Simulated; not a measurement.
Reaction (isomerisation): `F[SiH2]CC[SiH3]` → `CC[SiH](F)[SiH3]`

Gas-phase electronic energies from the program, PBE0-D4/def2-TZVP geometries. CCSD(T)/CBS adds triple-zeta CCSD(T) − MP2 to the extrapolated MP2 energy (def2 sets, frozen cores). Functionals use def2-TZVPP. B3LYP here is the variant with VWN-RPA as its local correlation; programs differ in this. HSE06 is defined as in plane-wave codes. One conformer a species, not always the lowest.

`F[SiH2]CC[SiH3]`:

Cartesian coordinates in Å:
```
F 1.971 -1.361 1.188
Si 1.898 -0.019 0.310
C 0.296 0.857 0.682
C -0.978 0.012 0.559
Si -1.436 -0.537 -1.181
H 3.055 0.831 0.687
H 2.011 -0.421 -1.115
H 0.249 1.732 0.021
H 0.385 1.261 1.698
H -0.903 -0.883 1.187
H -1.836 0.574 0.946
H -1.460 0.640 -2.093
H -2.786 -1.163 -1.168
H -0.464 -1.523 -1.720
```

`CC[SiH](F)[SiH3]`:

Cartesian coordinates in Å:
```
C -1.671 -0.416 1.547
C -1.024 -0.251 0.174
Si 0.778 0.228 0.247
F 1.581 -0.903 1.069
Si 1.744 0.429 -1.882
H -2.725 -0.695 1.460
H -1.621 0.510 2.125
H -1.171 -1.193 2.130
H -1.114 -1.174 -0.409
H -1.540 0.523 -0.407
H 0.933 1.497 1.014
H 1.030 1.496 -2.638
H 1.618 -0.846 -2.639
H 3.182 0.795 -1.791
```

```tsv
level	ΔE (kJ/mol)	difference from CCSD(T)/CBS
PBE-D4	-19.5	-13.3
revPBE-D4	-17.1	-10.9
BLYP-D4	-11.5	-5.3
r2SCAN-D4	-12.9	-6.7
B97M-V	-15.3	-9.1
PBE0-D4	-15.7	-9.5
B3LYP-D4	-9.5	-3.3
r2SCANh-D4	-11.9	-5.7
r2SCAN0-D4	-10.5	-4.3
HSE06-D4	-15.8	-9.6
BHLYP-D4	-5.7	0.5
CAM-B3LYP-D4	-6.4	-0.2
ωB97X-V	-8.6	-2.4
ωB97M-V	-2.5	3.7
B2PLYP	-7.9	-1.7
PBE-QIDH	-8.8	-2.6
PBE	-21.7	-15.5
revPBE	-24.4	-18.2
BLYP	-16.6	-10.4
r2SCAN	-13.4	-7.2
PBE0	-17.5	-11.3
B3LYP	-13.1	-6.9
r2SCANh	-12.5	-6.3
r2SCAN0	-11.1	-4.9
BHLYP	-7.8	-1.6
CAM-B3LYP	-8.2	-2.0
LC-ωPBE	-11.9	-5.7
RPA@PBE/def2-TZVPP	-4.1	2.1
HF/def2-SVP	-4.7	1.5
MP2/def2-SVP	-0.4	5.8
CCSD/def2-SVP	-5.7	0.5
CCSD(T)/def2-SVP	-5.8	0.4
MP2/def2-TZVPP	0.3	6.5
SCS-MP2/def2-TZVPP	0.0	6.2
CCSD/def2-TZVPP	-5.8	0.4
CCSD(T)/def2-TZVPP	-6.1	0.1
HF/def2-QZVPP	-3.7	2.5
SCS-MP2/def2-QZVPP	0.0	6.2
MP2/CBS(def2)	0.2	6.4
CCSD/CBS(def2)	-5.9	0.3
CCSD(T)/CBS	-6.2	0
```

Q: What do rigid-rotor, harmonic-oscillator terms from PBE0-D4/def2-TZVP frequencies (298.15 K, 1 bar) make of the CCSD(T)/CBS value? (An estimate is asked.)

A: Computed: ΔZPE = +4.4 kJ/mol, ΔH = -0.2 kJ/mol, ΔS = 7 J/(mol·K), ΔG = -2.4 kJ/mol. Modes under 50 cm⁻¹ make the entropy rough.

Largest T1 diagnostic among the species: 0.011.

The D4 term adds +3.6 kJ/mol with B3LYP and +1.8 kJ/mol with PBE0; it sums over pairs of atoms, weighted by their polarisabilities, and B3LYP, whose exchange is more repulsive, gets the larger term. Leaving LDA and LC-ωPBE aside and taking each functional with its dispersion term where it has one, the values spread over 17.0 kJ/mol, from PBE-D4 to ωB97M-V. LDA lies +6.3 kJ/mol from PBE without D4.

Wall-clock times of runs on species here (14 atoms): LC-wPBE/def2-TZVPP single point, 1.4 s; BHLYP-D4/def2-TZVPP single point (2 runs), 1.5 to 4.4 s each; r2SCAN-D4/def2-TZVPP single point (2 runs), 2 to 6 s each; B3LYP-D4/def2-TZVPP single point (2 runs), 2.5 to 7.5 s each; wB97M-V/def2-TZVPP single point (2 runs), 5 to 15 s each; CCSD(T)/def2-TZVPP single point (2 runs), 2.9 to 8 min each. They ran on 4 threads of AMD EPYC 9R45 or Intel Xeon Platinum 8175M. The hosts were shared, so the times are rough. The program was a development build.
